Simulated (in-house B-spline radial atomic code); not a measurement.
Radial electron density of Sg III (Sg2+), [Xe] 4f14 5d10 5f14 5g1 6s2 6p5 6d3 7s1. Method: Dirac-Hartree-Fock, average of configuration, Fermi nucleus of rms radius 5.96664 fm. Calculated with an all-electron radial atomic-structure program (B-spline basis).

Columns: r (bohr), 4πr²n(r) (electrons per bohr), bar.

```
0.000189    6.219 #
0.000244    8.978 ##
0.000315    12.73 ###
0.000407     17.8 ####
0.000526    24.56 #####
0.000679    33.39 #######
0.000877    44.82 #########
 0.00113     59.1 ############
 0.00146    76.74 ################
 0.00189    97.63 ####################
 0.00244    120.5 #########################
 0.00316      144 ##############################
 0.00408    164.5 ##################################
 0.00527    178.2 #####################################
 0.00681    181.8 ######################################
 0.00879    174.6 ####################################
  0.0114    161.6 ##################################
  0.0147    154.6 ################################
   0.019    164.8 ##################################
  0.0245    190.5 ########################################
  0.0317    211.3 ############################################
  0.0409    203.4 ##########################################
  0.0528    178.7 #####################################
  0.0682    180.5 ######################################
  0.0882    209.4 ############################################
   0.114    199.8 ##########################################
   0.147    152.5 ################################
    0.19    149.9 ###############################
   0.246    161.7 ##################################
   0.317    111.7 #######################
    0.41    65.52 ##############
    0.53     63.1 #############
   0.684    54.06 ###########
   0.884    34.16 #######
    1.14    19.55 ####
    1.48    9.935 ##
    1.91    4.538 #
    2.46     1.95 
    3.18   0.6625 
    4.11   0.1499 
    5.31  0.07539 
    6.86   0.1273 
    8.86   0.1466 
    11.4   0.0855 
    14.8  0.01945 
    19.1 0.001415 
    24.7 2.207e-05 
    31.9 4.969e-08
```

On this grid the curve has 5 maxima, near 0.00681, 0.0317, 0.0882, 0.246, 8.86 bohr.

The 6p1/2 radial function P(r) = rR(r), positive near the nucleus, with its small component Q(r) (sign convention: Q ≈ (P' + κP/r)/2c):

```tsv
r (bohr)	P	Q
0.000189	0.006853	0.01741
0.000315	0.01121	0.02451
0.000526	0.01716	0.03382
0.000877	0.02573	0.04571
0.00146	0.03866	0.06023
0.00244	0.05916	0.07654
0.00408	0.0917	0.09116
0.00681	0.1402	0.09645
0.0114	0.1995	0.08008
0.019	0.2269	0.0326
0.0317	0.1211	-0.03108
0.0528	-0.1695	-0.05217
0.0882	-0.2837	0.005293
0.147	0.2418	0.03539
0.246	0.2364	-0.01953
0.41	-0.6165	-0.008869
0.684	0.3288	0.01781
1.14	1.095	0.002012
1.91	0.4043	-0.001841
3.18	0.03211	-0.0002095
```

The calculation behind this took 2 s of wall time on one thread (processor not recorded).
